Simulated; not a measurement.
Values are calculated unless marked as measured or tabulated.
N, configuration [He] 2s2 2p3. Level of theory: scalar-relativistic Kohn-Sham, PBEsol, spin-unpolarised, spherical densities, point nucleus (a radial shooting solver on a logarithmic mesh with Libxc functionals).

Normalised radial functions P(r) = r R(r), r in bohr:

r	1s	2s	2p
0.01095	0.3567	0.0823	0.0012
0.01215	0.3925	0.0905	0.0015
0.0136	0.4345	0.1002	0.0018
0.01509	0.4771	0.1100	0.0022
0.01674	0.5232	0.1206	0.0027
0.01857	0.5731	0.1321	0.0033
0.02077	0.6311	0.1454	0.0041
0.02305	0.6891	0.1587	0.0050
0.02558	0.7512	0.1729	0.0061
0.02838	0.8173	0.1879	0.0074
0.03174	0.8928	0.2051	0.0092
0.03522	0.9669	0.2218	0.0112
0.03908	1.0443	0.2393	0.0136
0.04337	1.1246	0.2572	0.0165
0.04851	1.2136	0.2768	0.0203
0.05382	1.2978	0.2952	0.0245
0.05972	1.3823	0.3132	0.0296
0.06627	1.4659	0.3306	0.0356
0.07412	1.5531	0.3480	0.0434
0.08225	1.6296	0.3623	0.0520
0.09126	1.6998	0.3741	0.0622
0.1013	1.7613	0.3827	0.0741
0.1133	1.8154	0.3874	0.0892
0.1257	1.8515	0.3864	0.1056
0.1395	1.8717	0.3794	0.1245
0.1547	1.8738	0.3651	0.1462
0.1731	1.8535	0.3406	0.1730
0.192	1.8123	0.3083	0.2012
0.2131	1.7489	0.2660	0.2327
0.2364	1.6634	0.2131	0.2676
0.2645	1.5480	0.1439	0.3089
0.2935	1.4217	0.0685	0.3506
0.3256	1.2805	-0.0170	0.3950
0.3613	1.1288	-0.1113	0.4416
0.4041	0.9597	-0.2207	0.4935
0.4484	0.8034	-0.3268	0.5421
0.4976	0.6536	-0.4342	0.5902
0.5521	0.5154	-0.5393	0.6364
0.6175	0.3840	-0.6451	0.6822
0.6852	0.2807	-0.7319	0.7190
0.7603	0.1967	-0.8032	0.7485
0.8436	0.1316	-0.8554	0.7689
0.9436	0.0805	-0.8871	0.7792
1.047	0.0481	-0.8920	0.7770
1.162	0.0270	-0.8732	0.7630
1.289	0.0141	-0.8324	0.7375
1.442	0.0064	-0.7669	0.6979
1.6	0.0028	-0.6905	0.6512
1.775	0.0011	-0.6041	0.5969
1.97	0.0004	-0.5127	0.5367
2.203	0.0001	-0.4146	0.4681
2.445	0.0000	-0.3285	0.4031
2.713	0.0000	-0.2510	0.3393
3.01	0.0000	-0.1844	0.2787
3.367	0.0000	-0.1262	0.2192
3.736	0.0000	-0.0847	0.1704
4.145	0.0000	-0.0540	0.1285
4.6	0.0000	-0.0326	0.0936
5.145	0.0000	-0.0177	0.0638
5.709	0.0000	-0.0094	0.0427

1s: eigenvalue -383.09 eV, 0 radial nodes, <r> = 0.230 bohr, 90 % of the charge inside 0.413 bohr. 2s: eigenvalue -18.456 eV, 1 radial node at r = 0.319 bohr, <r> = 1.32 bohr, 90 % of the charge inside 2.12 bohr. 2p: eigenvalue -7.036 eV, 0 radial nodes, <r> = 1.48 bohr, 90 % of the charge inside 2.59 bohr.

Time and hardware: the calculation behind this took 0.06 s on one thread (processor not recorded).
